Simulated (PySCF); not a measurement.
Al(F)(SiH3)2 (AlFH₆Si₂), SMILES [F][Al]([SiH3])[SiH3]. Atoms are numbered in the order given.

```xyz
10

Al    -0.3513    -0.2299     0.0284
F     -1.7535    -1.1434     0.1400
Si    -0.4958     1.8306    -1.3002
H      0.8382     2.1770    -1.8824
H     -0.9106     2.9737    -0.4262
H     -1.4838     1.7219    -2.4158
Si     1.6186    -1.0980     1.2104
H      2.4840     0.0263     1.6855
H      2.4447    -1.9311     0.2795
H      1.2550    -1.9440     2.3870
```
Charge 0, spin multiplicity 1.

Coordinates come from a B3LYP-D3(BJ)/def2-SVP optimisation. The structure was generated by enumeration; whether it is a known compound was not checked.

These are ωB97X/def2-TZVP (PySCF) values and carry that method's errors.

ESP charges are fitted to the potential on shells at 1.4 to 2.0 van der Waals radii. Atomic charges (e):

```json
[
 {"atom": "Al1", "Mulliken": "0.61", "ESP fit": "0.80", "Löwdin": "0.02", "meta-Löwdin": "0.74", "IAO": "(withheld)"},
 {"atom": "F2", "Mulliken": "-0.35", "ESP fit": "-0.43", "Löwdin": "-0.05", "meta-Löwdin": "-0.54", "IAO": "(withheld)"},
 {"atom": "Si3", "Mulliken": "-0.05", "ESP fit": "-0.15", "Löwdin": "0.09", "meta-Löwdin": "0.12", "IAO": "(withheld)"},
 {"atom": "H4", "Mulliken": "-0.03", "ESP fit": "-0.03", "Löwdin": "-0.03", "meta-Löwdin": "-0.08", "IAO": "(withheld)"},
 {"atom": "H5", "Mulliken": "-0.03", "ESP fit": "-0.01", "Löwdin": "-0.03", "meta-Löwdin": "-0.07", "IAO": "(withheld)"},
 {"atom": "H6", "Mulliken": "-0.02", "ESP fit": "0.01", "Löwdin": "-0.03", "meta-Löwdin": "-0.07", "IAO": "(withheld)"},
 {"atom": "Si7", "Mulliken": "-0.05", "ESP fit": "-0.16", "Löwdin": "0.09", "meta-Löwdin": "0.12", "IAO": "(withheld)"},
 {"atom": "H8", "Mulliken": "-0.03", "ESP fit": "-0.03", "Löwdin": "-0.03", "meta-Löwdin": "-0.08", "IAO": "(withheld)"},
 {"atom": "H9", "Mulliken": "-0.03", "ESP fit": "-0.01", "Löwdin": "-0.03", "meta-Löwdin": "-0.07", "IAO": "(withheld)"},
 {"atom": "H10", "Mulliken": "-0.02", "ESP fit": "0.01", "Löwdin": "-0.03", "meta-Löwdin": "-0.07", "IAO": "(withheld)"}
]
```

Problem. Fill in the missing entries. (Estimate from the structure and the level; the computed values follow.)

Solution. 
- Al1, IAO: 0.84
- F2, IAO: -0.57
- Si3, IAO: 0.17
- H4, IAO: -0.11
- H5, IAO: -0.10
- H6, IAO: -0.10
- Si7, IAO: 0.17
- H8, IAO: -0.11
- H9, IAO: -0.10
- H10, IAO: -0.10
